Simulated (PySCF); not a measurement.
Positional isomers: benzene trifluoromethyl+silyl. All species are isolated molecules in the gas phase. Strings in code marks are SMILES.

The HOMO–LUMO gap from two functionals at the same geometries (B3LYP-D3(BJ)/def2-SVP), both in PySCF: PBE-D3(BJ)/def2-TZVP and B3LYP-D3(BJ)/def2-TZVP. B3LYP has the VWN-RPA correlation part, as in Gaussian. 

| species | PBE-D3(BJ)/def2-TZVP (eV) | B3LYP-D3(BJ)/def2-TZVP (eV) |
|---|---|---|
| `FC(F)(F)c1ccc([SiH3])cc1` | 4.62 | 6.10 |
| `FC(F)(F)c1cccc([SiH3])c1` | 4.74 | 6.21 |
| `FC(F)(F)c1ccccc1[SiH3]` | 4.63 | 6.08 |

Over these rows, drawn at random from the members with no instability flagged (it was tested for open shells, ions and some series alone), PBE minus B3LYP-D3(BJ): mean -1.47 eV, from -1.48 eV to -1.46 eV.
